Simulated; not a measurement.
The numbers below are computed, except where a source is named.
Correlation energies from several functionals, in hartree. Species: Cl2+ [Ne] 3s2 3p3; Bi3+ [Hg]; Ac+ [Rn] 7s2. Code: a radial shooting solver on a logarithmic mesh with Libxc functionals. Model: non-relativistic Kohn-Sham, exchange-only PBE, spin-polarised, spherical densities, point nucleus. Every spin shell is full or empty, so the densities are truly spherical. Functionals are evaluated on that one density, not self-consistently.

\begin{tabular}{lrrr}
functional & Cl2+ & Bi3+ & Ac+ \\ \hline
PW92 & -1.1947 & -8.5218 & -9.2502 \\
VWN5 & -1.2009 & -8.5563 & -9.2864 \\
PZ & -1.1886 & -8.5298 & -9.2618 \\
Wigner & -0.70522 & -4.3532 & -4.7462 \\
Chachiyo & -1.1707 & -8.4316 & -9.1531 \\
PBE & -0.55292 & -5.0105 & -5.4606 \\
PBEsol & -0.65007 & -5.6048 & -6.1096 \\
LYP & -0.60570 & -4.4171 & -4.7841 \\
P86 & -0.63036 & -5.6280 & -6.1477 \\
AM05 & -1.0830 & -8.0376 & -8.7277 \\
TPSS & -0.55909 & -5.0090 & -5.4588 \\
revTPSS & -0.57296 & -5.0486 & -5.5061 \\
r2SCAN & -0.55788 & -5.0535 & -5.5288 \\
B95 & -0.65419 & -6.2480 & -6.8181 \\
Tao-Mo & -0.50693 & -4.9024 & -5.3432 \\
\end{tabular}

Cost: 3 timed runs behind this took 0.11 to 0.27 s of wall time each, on one thread (processor not recorded).
